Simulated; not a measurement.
Reactions of C3H7FSn (`[CH3][SnH2][CH]=CF`).

Computed with an electronic-structure code on PBE0-D4/def2-TZVP structures; ΔE is electronic, products minus reactants. CCSD(T)/CBS adds triple-zeta CCSD(T) − MP2 to the extrapolated MP2 energy (def2 sets, frozen cores). This one scheme is used for every species. Double bonds are as drawn, so ΔE can hold a change between cis and trans. DFT in def2-TZVPP. B3LYP here is the variant with VWN-RPA as its local correlation; programs differ in this. def2 core potentials past Kr. For Sn outer-core shells are correlated without core-valence functions, which leaves a few kJ/mol of doubt a bond. One conformer a species, not always the lowest.

```tsv
reaction	MP2/CBS(def2) (kJ/mol)	ωB97M-V (kJ/mol)	B3LYP-D4 (kJ/mol)	PBE-D4 (kJ/mol)	CCSD(T)/CBS(def2) (kJ/mol)
`[CH3][SnH2]/[CH]=C\F` + `C=C(F)B[SiH3]` → `[CH3][SnH2][BH][SiH3]` + `C=C(F)/C=C/F`	37	38	33	25	34
`[CH3][SnH2]/[CH]=C\F` + H₂O → `O/C=C\F` + `[CH3][SnH3]`	86	60	56	52	75
`[CH3][SnH2]/[CH]=C\F` + `[AlH2][CH2]Cl` → `[CH3][SnH2][CH2][AlH2]` + `F/C=C/Cl`	-12	-6	-6	-14	-10
`[CH3][SnH2]/[CH]=C\F` + acetylene → `C#[C][SnH2][CH3]` + `C=CF`	-26	-26	-26	-25	-26
`[CH3][SnH2]/[CH]=C\F` + `N=CO` → `[CH3][SnH2][O]C=N` + `C=CF`	-26	-24	-31	-25	-28
`[CH3][SnH2]/[CH]=C\F` + `[AlH2][SH]` → `F/C=C/[S][AlH2]` + `[CH3][SnH3]`	56	49	54	38	59
`[CH3][SnH2]/[CH]=C\F` + `[OH][AlH2]` → `[CH3][SnH2][O][AlH2]` + `C=CF`	-40	-41	-46	-37	-43
`[CH3][SnH2]/[CH]=C\F` + ethanol → `CC[O][SnH2][CH3]` + `C=CF`	-29	-26	-33	-27	-30
```

Largest T1 diagnostic: 0.014, for `[CH3][SnH2][O]C=N`.

Wall times of runs on species here (3 to 15 atoms): PBE-D4/def2-TZVPP single point (21 runs), 0.25 to 16 s each on 2 to 4 threads, plus one NVIDIA H100 GPU for one of the runs; PBE0-D4/def2-TZVP vibrational analysis (14 runs), 0.8 s to 2 min each on 2 to 4 threads. They ran on various AMD EPYC and Arm Neoverse processors (where recorded). Some hosts and some GPUs were shared with other jobs. The program was a development build.
